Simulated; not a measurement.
A set of 12 reactions (ligand exchange), with CCSD(T)/CBS values in kJ/mol:

```tsv
reaction	ΔE
`C=[N][SnH2][CH3]` + HCl → `[CH3][SnH2][Cl]` + `C=N`	-103.1
`[CH3][Al]([Cl])[GaH2]` + `BO` → `B[O][GaH2]` + `[CH3][AlH][Cl]`	-34.8
`FC[SiH2][SiH2]F` + `C[NH][GeH3]` → `C[N]([GeH3])[SiH2]F` + `FC[SiH3]`	-95.2
`[SiH3][O][GeH2][O][SiH3]` + HCl → `[SiH3]Cl` + `[OH][GeH2][O][SiH3]`	8.5
`F[SiH2]B[SiH3]` + HCl → `[SiH3]BCl` + `F[SiH3]`	-110.3
`[CH3][Zn][NH2]` + `S[Si](Cl)(Cl)Cl` → `[CH3][Zn][S][Si](Cl)(Cl)Cl` + NH₃	-115.2
`O/C([SiH3])=C/[SiH3]` + `OBCl` → `[SiH3]OBCl` + `O/C=C/[SiH3]`	-101.0
`[InH2][C]1=NC1` + `[SiH3]N[SiH3]` → `[SiH3][N]([SiH3])[InH2]` + `C1=NC1`	-36.8
`[SiH3][NH][GaH][SiH3]` + `O[SiH](F)F` → `F[SiH](F)O[SiH3]` + `[NH2][GaH][SiH3]`	-48.9
`O/C([SiH3])=C/[SiH3]` + `[OH][GeH2][O][SiH3]` → `[SiH3][O][GeH2][O][SiH3]` + `O/C=C/[SiH3]`	-117.1
`CS[Si]O[SiH3]` + `N=C([SiH3])S` → `N=C([SiH3])S[SiH3]` + `CS[Si]O`	42.3
`OB(Cl)C=S` + `O=C/C=C\O` → `O[B-]1(Cl)OC=CC=[O+]1` + `C=S`	-98.8
```

Program: an electronic-structure code. Geometries: PBE0-D4/def2-TZVP. ΔE: electronic, gas phase. CCSD(T)/CBS adds triple-zeta CCSD(T) − MP2 to the extrapolated MP2 energy (def2 sets, frozen cores). This one scheme is used for every species. Double bonds are as drawn, so ΔE can hold a change between cis and trans. Functionals use def2-TZVPP. B3LYP here is the variant with VWN-RPA as its local correlation; programs differ in this. def2 core potentials past Kr. For Ga, Ge, In, Sn outer-core shells are correlated without core-valence functions, which leaves a few kJ/mol of doubt a bond. Scalar relativity is left out up to krypton. Each species was taken in one conformer, which may not be the lowest. Close contacts that the SMILES don't draw, and that count in the energies: Cl···Zn 2.90 Å in `[CH3][Zn][S][Si](Cl)(Cl)Cl`.

**Question.** Give the mean, mean absolute and largest difference (level minus CCSD(T)/CBS, kJ/mol) for: PBE-D4, r2SCAN-D4, PBE0-D4, B3LYP-D4, ωB97M-V, PBE, r2SCAN, PBE0, HF/def2-TZVPP, MP2/def2-TZVPP, CCSD/def2-TZVPP, MP2/def2-QZVPP, HF/CBS(def2), MP2/CBS(def2). (Best estimate.)

**Answer.** The program gave:
```
          level  mean  mean absolute  largest
         PBE-D4   7.9           12.2     22.0
      r2SCAN-D4   1.2            3.6      9.0
        PBE0-D4   3.9            7.9     16.0
       B3LYP-D4   2.3            3.5     10.3
        ωB97M-V  -0.3            3.1     11.1
            PBE   8.3           13.2     25.2
         r2SCAN   1.2            4.1     10.2
           PBE0   4.2            8.8     18.6
  HF/def2-TZVPP  -7.6           16.1    -28.8
 MP2/def2-TZVPP  -1.3            4.8    -11.8
CCSD/def2-TZVPP   0.8            4.4      9.5
 MP2/def2-QZVPP  -2.3            3.7    -10.1
   HF/CBS(def2)  -8.1           17.1    -31.0
  MP2/CBS(def2)  -2.8            3.5     -9.7
```

The largest T1 diagnostic in the set is 0.018, for `O=C/C=C\O` (customary mark 0.02).

CCSD(T)/CBS is a level of theory with its own doubt, and the functionals carry their triple-zeta basis error, so these figures describe this set and don't rank the functionals.

Wall-clock times of runs on species here (2 to 13 atoms): PBE-D4/def2-TZVPP single point (42 runs), 0.25 to 7 s each on 2 to 8 threads, plus one NVIDIA H100 GPU for 2 of the runs; r2SCAN-D4/def2-TZVPP single point (42 runs), 0.6 to 16 s each on 2 to 8 threads, plus one NVIDIA H100 GPU for 2 of the runs; B97M-V/def2-TZVPP single point (37 runs), 0.7 to 25 s each on 2 to 8 threads, plus one NVIDIA H100 GPU for 2 of the runs; CCSD(T)/def2-QZVPP single point (13 runs), 0.95 s to 4.8 min each on 2 threads, plus one NVIDIA H100 GPU for 5 of the runs; PBE0-D4/def2-TZVP relaxation (42 runs), 0.65 s to 1.7 min each on 2 to 8 threads, plus one NVIDIA H100 GPU for 3 of the runs; PBE0-D4/def2-TZVP vibrational analysis (37 runs), 1.5 s to 3.8 min each on 2 to 8 threads, plus one NVIDIA H100 GPU for 3 of the runs. They ran on various AMD EPYC, Arm Neoverse and Intel Xeon processors (where recorded). Some hosts and some GPUs were shared, and the program was a development build.
